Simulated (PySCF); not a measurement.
C₂F₆S.
SMILES with atom numbers: `[F:1][C:2]([F:3])([F:4])[S:5][C:6]([F:7])([F:8])[F:9]`

Cartesian coordinates in Å at the GFN2-xTB level; atoms count from 1:
```xyz
9
C2F6S angstrom
F     -0.7663    0.9627    0.8740
C     -1.3326    0.3317   -0.1435
F     -2.4291    0.9836   -0.4871
F     -1.6770   -0.8803    0.2646
S     -0.2088    0.2616   -1.6131
C      1.3156   -0.3054   -0.7293
F      1.8445    0.6639    0.0020
F      1.0621   -1.3311    0.0696
F      2.2051   -0.6808   -1.6312
```

Method: TDDFT PBE0/def2-SVPD, vertical, gas phase, core orbitals frozen in the response (PySCF).

Frontier orbitals with the atoms that hold most of them (Löwdin shares over 4%, at most four atoms; ? is withheld):

```csv
orbital,ε (eV),atoms
HOMO-3,-12.68,"F7 20%, F4 20%, F3 15%, F9 15%"
HOMO-2,-11.62,"S5 26%, F9 15%, F3 15%, C2 9%"
HOMO-1,-10.87,?
HOMO,?,?
LUMO,-1.15,"S5 55%, C2 14%, C6 14%"
LUMO+1,0.17,"S5 45%, C2 15%, C6 15%, F9 8%"
LUMO+2,0.82,"S5 38%, C2 12%, C6 12%, F8 8%"
```

Give the leading atoms of the HOMO-1.

S5 (bonded to 2 C) 54%; F1 (bonded to C) 9%; F8 (bonded to C) 9%; C2 (bonded to 3 F and S) 7%. By element: sulfur 54%, fluorine 17% or more, carbon 7% or more.

Give the leading atoms of the HOMO.

S5 (bonded to 2 C) 75%; C6 (bonded to 3 F and S) 6%; C2 (bonded to 3 F and S) 6%. By element: sulfur 75%, carbon 12%.

What is the HOMO energy, and the HOMO–LUMO gap?

ε(HOMO) = -8.71 eV; the gap is 7.56 eV (0.2779 hartree).

The HOMO–LUMO gap is 7.56 eV. Where does the response calculation put the lowest singlet, and from which orbitals?

S1 is at 5.61 eV (f = 0.0000), 1.95 eV below the gap, made of HOMO→LUMO (99%). 

One configuration dominates each of S1, S2 and S4. Which, and how do the shares of the two leading atoms of either orbital change from the occupied to the empty one?

- S1 (5.61 eV, f 0.0000), HOMO→LUMO (99%): S5 75% → 55%, C6 6% → 14%, C2 6% → 14%
- S2 (7.47 eV, f 0.0008), HOMO→LUMO+1 (96%): S5 75% → 45%, C6 6% → 15%, C2 6% → 15%
- S4 (8.41 eV, f 0.055), HOMO-1→LUMO (79%): S5 54% → 55%, F1 9% → at most 4%, C2 7% → 14%

The TDDFT PBE0/def2-SVPD run behind this (9 atoms in its input) took 26 s of wall time on one thread (processor not recorded).
